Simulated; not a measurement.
Start from `NC1BN1` and change one atom or group to get `CC1BN1`.

PBE0-D4/def2-TZVP geometries, multiplicity 1. Each molecule was computed in one conformer, which needn't be the lowest.

```csv
property,`NC1BN1`
LUMO energy (ωB97M-V/def2-TZVPP) / eV,1.89
HOMO energy (PBE0/def2-TZVPP) / eV,-6.69
LUMO energy (PBE0/def2-TZVPP) / eV,0.10
HOMO–LUMO gap (PBE0/def2-TZVPP) / eV,6.80
size of the dipole moment (B3LYP/def2-TZVPP) / D,2.09
LUMO energy (PBE/def2-TZVPP) / eV,-0.87
```

Problem. Give the same properties after the change, and the shifts. (Estimate.)

Solution. The calculation gave: 
| property | `CC1BN1` | shift |
| --- | --- | --- |
| LUMO energy (ωB97M-V/def2-TZVPP) / eV | 2.01 | 0.12 |
| HOMO energy (PBE0/def2-TZVPP) / eV | -7.50 | -0.81 |
| LUMO energy (PBE0/def2-TZVPP) / eV | 0.20 | 0.10 |
| HOMO–LUMO gap (PBE0/def2-TZVPP) / eV | 7.70 | 0.90 |
| size of the dipole moment (B3LYP/def2-TZVPP) / D | 1.05 | -1.04 |
| LUMO energy (PBE/def2-TZVPP) / eV | -0.78 | 0.09 |

With PBE0 the HOMO falls by 0.81 eV and the LUMO rises by 0.10 eV, so the gap widens by about 0.91 eV. PBE moves the HOMO by -0.91 eV and ωB97M-V by -0.75 eV. Dipoles are sizes alone; their direction can turn.

B3LYP here is the variant with VWN-RPA as its local correlation; programs differ in this.

Positive LUMOs are unbound, so they and the gaps depend on the basis.

Wall-clock times of runs on species here (9 to 10 atoms): PBE0-D4/def2-TZVPP single point (2 runs), 1.9 to 2.8 s each; wB97M-V/def2-TZVPP single point (2 runs), 6 to 12 s each; B97M-V/def2-TZVPP single point, 11 s; PBE0-D4/def2-TZVP relaxation (2 runs), 19 s each; PBE0-D4/def2-TZVP vibrational analysis, 2.2 min. They ran on 2 threads of AMD EPYC 7R13 or Arm Neoverse V1. The hosts were shared, and the program was a development build.
